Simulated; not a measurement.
C4H5F3 (`FC1CC(F)(F)C1`). Total charge 0; spin multiplicity 1. Geometry: relaxed with PBE0-D4/def2-TZVP.

```xyz
12

F     0.961   -1.626   -1.209
C     0.521   -0.937   -0.108
C     0.948    0.537   -0.042
C    -0.490    0.857    0.349
F    -0.639    0.993    1.693
F    -1.056    1.942   -0.217
C    -0.953   -0.509   -0.146
H     0.789   -1.512    0.779
H     1.161    0.911   -1.044
H     1.731    0.830    0.655
H    -1.675   -1.043    0.468
H    -1.298   -0.441   -1.179
```

Problem. What is the dipole moment at r2SCAN/def2-TZVPP? (An estimate is asked.)

Solution. The program gave: 0.84 D, with components (0.39, -0.73, 0.14) D in this frame, pointing from negative to positive charge.

Problem. And with PBE, B3LYP, ωB97M-V? (An estimate is asked.)

Solution. The program gave: PBE 0.81 D, B3LYP 0.88 D, ωB97M-V 0.87 D.

Problem. Give the Mulliken charges with r2SCAN, B3LYP, ωB97M-V in def2-TZVPP. (An estimate is asked.)

Solution. The calculation gave: 
```csv
atom,r2SCAN,B3LYP,ωB97M-V
F1,-0.23,-0.23,-0.22
C2,0.19,0.17,0.14
C3,-0.12,-0.19,-0.23
C4,0.42,0.43,0.40
F5,-0.21,-0.21,-0.19
F6,-0.20,-0.20,-0.19
C7,-0.12,-0.19,-0.23
H8,0.03,0.07,0.08
H9,0.06,0.08,0.11
H10,0.06,0.10,0.11
H11,0.06,0.10,0.11
H12,0.06,0.08,0.11
```

B3LYP here is the variant with VWN-RPA as its local correlation; programs differ in this.

Wall-clock times of runs on this molecule (12 atoms): PBE0-D4/def2-TZVPP single point, 3.9 s; B97M-V/def2-TZVPP single point, 9.5 s; wB97M-V/def2-TZVPP single point, 13 s; PBE0-D4/def2-TZVP relaxation, 36 s; PBE0-D4/def2-TZVP vibrational analysis, 4.2 min. They ran on 4 threads of Intel Xeon Platinum 8259CL. The hosts were shared, and the program was a development build.
